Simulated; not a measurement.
Q: The table gives one normalised radial function P(r) = r R(r) of Ac81+ in [He] 2s2 2p4 (r in bohr). All-electron calculation, scalar-relativistic Kohn-Sham, r2SCAN, spin-polarised, spherical densities, finite nucleus; open shells are filled with parallel spins first (spin-orbit coupling, left out, can overturn this in heavy ions); meta-GGA in the generalised Kohn-Sham scheme; Fermi nuclear charge, rms radius 5.6697 fm. Program: a radial shooting solver on a logarithmic mesh with Libxc functionals.

r	P
0.0006267	0.7936
0.0007777	0.9217
0.0009576	1.0602
0.001188	1.2199
0.001463	1.3878
0.001816	1.5742
0.002254	1.7676
0.002775	1.9522
0.003444	2.1292
0.00424	2.2675
0.005263	2.3521
0.006479	2.3456
0.008042	2.2082
0.009901	1.9099
0.01229	1.3895
0.01513	0.6645
0.01878	-0.3102
0.02312	-1.4034
0.02869	-2.5699
0.03561	-3.5728
0.04384	-4.1737
0.05441	-4.2468
0.067	-3.7527
0.08315	-2.8082
0.1024	-1.7734
0.1271	-0.8797
0.1564	-0.3451
0.1942	-0.0938
0.239	-0.0181
0.2967	-0.0020
0.3653	-0.0001
0.4533	0.0000

Which n and l does it have? It may be an empty orbital.

A: n = 2, l = 0: the number of nodes gives n - l - 1 = 1, the rise at small r (about r^(l+1), flatter next to the nucleus through relativity) gives l, and the extent must fit the shell. The curve is that of 2s up; the table hardly tells the two spins apart. 2s up: eigenvalue -28203 eV, 1 radial node at r = 0.0176 bohr, <r> = 0.0589 bohr, 90 % of the charge inside 0.0915 bohr.

Cost: the calculation behind this took 0.07 s on one thread (processor not recorded).
